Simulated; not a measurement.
Q: Isoelectronic series with 59 electrons, all held in the configuration [Xe] 4f3 6s2, which need not be the ground one along the series. All-electron calculation, Dirac Kohn-Sham, PBE, spin-unpolarised, spherical densities, finite nucleus; open shells are shared between the two j in proportion to 2j + 1; Fermi nuclear charge, rms radius of each element as measured or else 0.836 A^(1/3) + 0.57 fm. Program: a radial shooting solver on a logarithmic mesh with Libxc functionals. Total energies (hartree) and mean radii <r> (bohr):

| ion | E (hartree) | 4f7/2 | 4f5/2 | 6s1/2 |
|---|---|---|---|---|
| Pr | -9242.1414 | 1.225 | 1.195 | 4.500 |
| Gd5+ | -11270.6557 | 0.7076 | 0.7025 | 2.498 |
| Tm10+ | -13538.3513 | 0.5596 | 0.5555 | 1.874 |
| W15+ | -16054.5968 | 0.4718 | 0.4680 | 1.526 |
| Au20+ | -18831.6753 | 0.4109 | 0.4073 | 1.294 |
| Ac30+ | -25231.6622 | 0.3296 | 0.3259 | 0.9953 |
| Pu35+ | -28895.3752 | 0.3006 | 0.2968 | 0.8912 |
| Es40+ | -32906.4927 | 0.2766 | 0.2727 | 0.8053 |
| Rf45+ | -37299.0494 | 0.2562 | 0.2522 | 0.7328 |
| Mt50+ | -42121.4855 | 0.2388 | 0.2347 | 0.6704 |
| Fl55+ | -47434.6521 | 0.2237 | 0.2194 | 0.6157 |

Estimate the row of Po25+.

A: E (hartree) -21884.5037; 4f7/2 0.3654; 4f5/2 0.3617; 6s1/2 1.125.

Run times: 12 timed runs behind this took 0.17 to 0.25 s of wall time each (median 0.17 s), on one thread (processor not recorded).
